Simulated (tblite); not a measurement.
Compound: C3H6F2O2Si.
Cartesian coordinates in Å at the GFN2-xTB level; atoms count from 1:
```
atom  x, y, z in Å
O1     0.3323   -0.6591   -0.9103
C2     0.1959   -0.2323    0.2039
C3    -1.1386   -0.1719    0.9274
C4    -2.2844   -0.0390   -0.0637
F5    -2.4054    1.2425   -0.4819
F6    -3.4650   -0.3532    0.5229
O7     1.1910    0.2137    0.9363
Si8    2.7697    0.2619    0.3761
H9    -1.2701   -1.1006    1.4881
H10   -1.1440    0.6635    1.6293
H11   -2.1569   -0.6774   -0.9505
H12    3.1877   -1.0997    0.0679
H13    3.3702    0.8150    1.5801
H14    2.8168    1.1361   -0.7877
```

Level: GFN2-xTB in tblite, geometry and Hessian alike; calculated harmonic values, unscaled, isolated species. This tight-binding method is rough: wavenumbers can miss measured ones by several per cent, in bad cases by 10 to 20. Modes of hydrogen on silicon can be 10 to 20 % off. One conformer, not necessarily the lowest.

Harmonic wavenumbers (cm⁻¹): 25.7, 51.2, 82.6, 96.5, 124.5, 176.5, 293.1, 352.2, 456.6, 517.7, 554.5, 590.7, 617.9, 705.2, 739.3, 753.7, 771.9, 795.8, 880.1, 964.0, 1017.6, 1036.8, 1099.5, 1132.9, 1202.3, 1250.4, 1270.1, 1315.6, 1407.2, 1768.7, 2315.8, 2328.1, 2347.1, 2910.8, 2977.1, 3004.6.

A = 5027, B = 696.0, C = 686.4 MHz; mass 140.011 u (most abundant isotopes); point group C1, symmetry number 1.

**Question.** Zero-point energy?

**Answer.** ½Σν̃ = 18967 cm⁻¹ = 54.23 kcal/mol.

**Question.** Entropy at 298.15 K, 1 bar (ideal gas, RRHO, classical rotation)?

**Answer.** Translation 40.75, rotation 29.28, vibration 31.03: S = 101.1 cal/(mol K).

**Question.** And Cp and H(298.15 K) − H(0)?

**Answer.** Cp = 35.27 cal/(mol K), of which vibrations give 27.33 (their classical limit is 36 R = 71.5); H(298.15 K) − H(0) = 6.78 kcal/mol without the zero-point energy, 4.41 from vibrations.

**Question.** How do the functions run with temperature in this model?

**Answer.** 
```csv
T (K),S (cal/(mol K)),Cp (cal/(mol K)),H − H(0) (kcal/mol),G − H(0) (kcal/mol),ln q(vib)
100,73.2,19.2,1.43,-5.89,2.76
200,88.7,26.9,3.72,-14.03,5.65
300,101.3,35.4,6.84,-23.54,8.22
500,122.7,48.7,15.36,-46.01,13.00
800,148.4,60.3,31.90,-86.85,19.44
1000,162.4,65.0,44.45,-117.97,23.29
```

q(vib) and H(0) count from the zero-point level.

**Question.** Which modes carry the vibrational entropy at 298.15 K?

**Answer.** 25.7 cm⁻¹: 6.14; 51.2 cm⁻¹: 4.77; 82.6 cm⁻¹: 3.83; 96.5 cm⁻¹: 3.52; 124.5 cm⁻¹: 3.03; 176.5 cm⁻¹: 2.37 cal/(mol K); the other 30 give 7.37 together.

Hindered rotation and anharmonicity are outside this model. Other conformers, if any are populated, would add a mixing term that is left out. The structure is chiral; the term R ln 2 for an equal mix with its mirror image is left out.

On one thread, Intel Xeon at 2.50 GHz (x86_64), on a shared host, this took 1.3 s of wall time. This covers the Hessian and the dipole derivatives.
